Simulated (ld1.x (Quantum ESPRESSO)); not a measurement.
## polonium (Po): what ld1.x (Quantum ESPRESSO) 7.5 does with a changed input

Command:

```bash
ld1.x < Po.in > Po.out
```

Input:

```
&input
   title='Po', zed=84., rel=1, dft='PBESOL', iswitch=3,
   config='[Xe] 4f14 5d10 6s2 6p4',
   nld=3, rlderiv=2.65, eminld=-4.0, emaxld=5.0, deld=0.02
 /
 &inputp
   pseudotype=2, tm=.true., lloc=0,
   nlcc=.true., rcore=1.05,
   file_pseudopw='Po.UPF', file_wfcaegen='ae.wfc', file_wfcncgen='nc.wfc', file_beta='beta', file_chi='chi'
 /
3
6P  2  1   4.00   0.00  2.45  2.45  0.0
5D  3  2  10.00   0.00  5.50  5.50  0.0
6S  1  0   2.00   0.00  1.75  1.75  0.0
 &test
   configts(1)='5d10 6s2 6p4'
 /
```

This is an input that runs to its end, with one change: radius of 5D set to 5.50 bohr.

Q: How does the run end?

A: The program runs through. The occupied levels of the test differ from the all-electron ones by at most 0.00001 Ry (unchanged input: 0.00001 Ry).

```

     Etot =  -44373.799510 Ry,  -22186.899755 Ha, -603736.298829 eV
     Etotps =  -158.409705 Ry,     -79.204853 Ha,   -2155.273838 eV

     Ekin =      44.416310 Ry,      22.208155 Ha,     604.314690 eV
     Encl =    -242.885925 Ry,    -121.442962 Ha,   -3304.631357 eV
     Ehrt =     116.262977 Ry,      58.131489 Ha,    1581.838392 eV
     Ecxc =     -34.563111 Ry,     -17.281556 Ha,    -470.255086 eV
     (Ecc =     -17.463212 Ry,      -8.731606 Ha,    -237.599099 eV)
     Epseu=     -41.639957 Ry,     -20.819978 Ha,    -566.540476 eV

     ---------------------- End of pseudopotential test ----------------------
```

Of two timed runs behind this, the shorter took 0.63 s of wall time and the longer 3.2 s, on one thread (processor not recorded).
